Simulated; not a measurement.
PBE against B3LYP (VWN5) for [B2Cl3]+, multiplicity 1. Each level is taken at its own relaxed geometries (where no basis is named, def2-TZVP; correlated levels with the program's default frozen cores; DFT functionals carry a dispersion term only where D3 is named).

The structure compared is the lowest at B3LYP (VWN5) among those that both levels reach and that pass the checks made (modes over 15 cm⁻¹, clear bonding, no singlet with degenerate open orbitals and, where defined, T1 under 0.022 for singlets or 0.03 for open shells and <S²> within 0.1 of the pure value). Its geometry at B3LYP (VWN5):

```xyz
5

Cl     2.5202    -0.6426     0.0998
B      0.9608    -0.2453     0.0381
B     -0.6737     0.1716    -0.0267
Cl    -1.0193     1.8107    -0.3925
Cl    -1.7880    -1.0945     0.2811
```
Charge +1, spin multiplicity 1.

```json
[
 {"quantity": "mean B–B bond (Å)", "PBE": "1.681", "B3LYP (VWN5)": "1.688", "MP2": "1.705", "PBE − B3LYP (VWN5)": "-0.007"},
 {"quantity": "shortest Cl–B bond (Å)", "PBE": "1.619", "B3LYP (VWN5)": "1.610", "MP2": "1.605", "PBE − B3LYP (VWN5)": "+0.008"},
 {"quantity": "longest Cl–B bond (Å)", "PBE": "1.718", "B3LYP (VWN5)": "1.715", "MP2": "1.705", "PBE − B3LYP (VWN5)": "+0.004"},
 {"quantity": "highest mode (cm⁻¹)", "PBE": "1298", "B3LYP (VWN5)": "1314", "MP2": "1353", "PBE − B3LYP (VWN5)": "-15"},
 {"quantity": "harmonic zero-point energy (kcal/mol)", "PBE": "6.87", "B3LYP (VWN5)": "7.02", "MP2": "7.26", "PBE − B3LYP (VWN5)": "-0.16"}
]
```

The ab initio and DFT runs are restricted. MP2 started from a stationary point reached with B3LYP (VWN5)/def2-TZVP. Only some starts were tried; other isomers or loose complexes may lie lower. Modes are matched by rank, not by symmetry. 

B3LYP (VWN5) is itself an approximate functional, so these are differences between two approximations. Differences are taken before rounding.
Bonds are judged by distance (1.2 times the sum of covalent radii, 1.32 for bridging hydrogen, 1.5 where pieces are held stiffly; atoms across a flat four-ring of two O, N, S or halogen bridges, and doubly bridged s-block atoms, are not joined).
